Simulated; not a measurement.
Gas-phase electronic energies from the program, PBE0-D4/def2-TZVP geometries. CCSD(T)/CBS adds triple-zeta CCSD(T) − MP2 to the extrapolated MP2 energy (def2 sets, frozen cores). This one scheme is used for every species. Functionals use def2-TZVPP. Elements past krypton have def2 core potentials. For Sn outer-core shells are correlated without core-valence functions, which leaves a few kJ/mol of doubt a bond. One conformer a species, not always the lowest.

Reaction (cleavage of the Sn–Si bond): `[CH3][AlH][SiH2][SnH3]` + `O=CO` → `O=C[O][SnH3]` + `[CH3][AlH][SiH3]`

`[CH3][AlH][SiH2][SnH3]`:

Cartesian coordinates in Å:
```
C 1.412 -1.279 2.391
Al 0.703 0.076 1.178
Si -0.514 -0.527 -0.871
Sn -1.322 1.490 -2.226
H 0.999 -1.140 3.396
H 2.498 -1.167 2.488
H 1.204 -2.303 2.077
H 0.918 1.617 1.518
H -1.711 -1.365 -0.553
H 0.341 -1.360 -1.771
H -2.169 1.034 -3.640
H 0.005 2.460 -2.702
H -2.364 2.466 -1.284
```

`O=CO`:

```xyz
5

O    -0.346   -0.446   -1.211
C    -0.394   -0.123   -0.062
O     0.632    0.356    0.646
H    -1.291   -0.175    0.572
H     1.399    0.387    0.055
```

`O=C[O][SnH3]`:

Z-matrix (Å, degrees):
```
Sn
C 1 2.738
O 1 2.055 2 27.0
H 1 1.695 2 95.7 3 -121.4
H 1 1.705 2 123.6 3 0.0
H 1 1.695 2 95.7 3 121.4
O 2 1.213 1 77.9 3 180.0
H 2 1.100 1 159.4 3 -0.0
```

`[CH3][AlH][SiH3]`:

Z-matrix (Å, degrees):
```
C
Al 1 1.953
H 1 1.092 2 113.7
H 1 1.096 2 110.5 3 -121.7
H 1 1.096 2 110.2 3 121.3
Si 2 2.461 1 120.6 3 -1.5
H 2 1.593 1 118.9 3 178.7
H 6 1.490 2 114.1 1 179.6
H 6 1.494 2 110.9 1 58.4
H 6 1.494 2 110.7 1 -59.3
```

(1) Is it downhill or uphill in electronic energy at CCSD(T)/CBS, and by how much? (Estimate.)

(2) What do these levels give: PBE0-D4, PBE0, HF/def2-TZVPP, CCSD/def2-TZVPP, CCSD(T)/def2-TZVPP, HF/def2-QZVPP? (Best estimate.)

Largest T1 diagnostic among the species: 0.017.

Results:

(1) Computed: Downhill: ΔE = -0.09 eV.

(2) Computed: PBE0-D4 0.06, PBE0 0.06, HF/def2-TZVPP -0.17, CCSD/def2-TZVPP -0.07, CCSD(T)/def2-TZVPP -0.08, HF/def2-QZVPP -0.20 eV.

In def2-TZVPP, CCSD(T) changes the Hartree–Fock value by +0.09 eV (the triples alone add −0.01 eV) and MP2 changes it by +0.10 eV.

Wall-clock times of runs on species here (5 to 13 atoms): PBE0-D4/def2-TZVPP single point (4 runs), 1.6 to 3.9 s each on 2 to 4 threads; PBE0-D4/def2-TZVP relaxation (4 runs), 11 to 49 s each on 2 to 4 threads; MP2/def2-QZVPP single point (3 runs), 21 to 25 s each on 2 to 4 threads; PBE0-D4/def2-TZVP vibrational analysis (3 runs), 51 s to 2.4 min each on 2 threads; CCSD(T)/def2-TZVPP single point (4 runs), 11 s to 4.1 min each on 2 to 4 threads; CCSD(T)/def2-QZVPP single point, 8 min on 2 threads. They ran on various AMD EPYC and Arm Neoverse processors (where recorded). Some hosts were shared with other jobs. The program was a development build.
